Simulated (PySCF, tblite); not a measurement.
Isomers of C6H6ClO2 (doublet state), one GFN2-xTB conformer each. Single-point energies are computed at B3LYP/pcH-1 (PySCF, gas phase, no added dispersion term), electronic only. GFN2-xTB treats the open shell by occupation alone, and not every SCF solution was tested for stability.

Question: Rank them by B3LYP/pcH-1 energy, lowest first (kJ/mol).
A. `[H]/[C:1]=[C:2](\[Cl:3])[C@@H:4]1[O:5][C@H:6]([CH3:7])[C:8]1=[O:9]` (doublet state) with C1–C2–C4–O5 7°
B. `[OH:1][C:2]1=[C:3]([OH:4])[CH2:5][CH:6][C:7]([Cl:8])=[CH:9]1` (doublet state) with H–O1–C2–C3 180°, C2–C3–O4–H 180°
C. `[O:1]=[CH:2][O:3][C@@H:4]1[CH:5]=[CH:6][C:7]1[CH2:8][Cl:9]` (doublet state) with O1–C2–O3–C4 1°, C2–O3–C4–C5 180°, C6–C7–C8–Cl9 -86°
D. `[OH:1][C:2]1=[C:3]([OH:4])[CH:5]=[C:6]([Cl:7])[CH2:8][CH:9]1` (doublet state) with H–O1–C2–C3 180°, C2–C3–O4–H 0°

Answer: D (0.0), B (27.1), C (122.2), A (254.0).

As drawn, the lowest has an O–H bond, which the highest lacks; the highest has a four-membered ring, which the lowest lacks. GFN2-xTB itself gives, in the same order: 0.0, 25.6, 165.9, 279.5. Both levels put the same isomer lowest; measured from each level's own lowest isomer, the values differ by up to 43.7 kJ/mol (O=CO[C@@H]1C=C[C]1CCl: 165.9 against 122.2).

What happens when harmonic zero-point energies from GFN2-xTB frequencies are added?

| SMILES | ZPE (kJ/mol) | electronic (kJ/mol) | with ZPE (kJ/mol) |
| --- | --- | --- | --- |
| OC1=C(O)C=C(Cl)C[CH]1 | 275.6 | 0.0 | 0.0 |
| OC1=C(O)C[CH]C(Cl)=C1 | 273.5 | 27.1 | 25.0 |
| O=CO[C@@H]1C=C[C]1CCl | 271.6 | 122.2 | 118.1 |
| [H]/[C]=C(\Cl)[C@@H]1O[C@H](C)C1=O | 267.9 | 254.0 | 246.4 |

The zero-point energies span 7.7 kJ/mol. The order is unchanged.

Wall-clock times with 15 atoms in the input: PySCF (4 runs), 1.7 to 2.2 min each. They ran on one thread of various AMD EPYC and Arm Neoverse processors. Each time covers all that its run computed. The hosts were shared with other jobs.
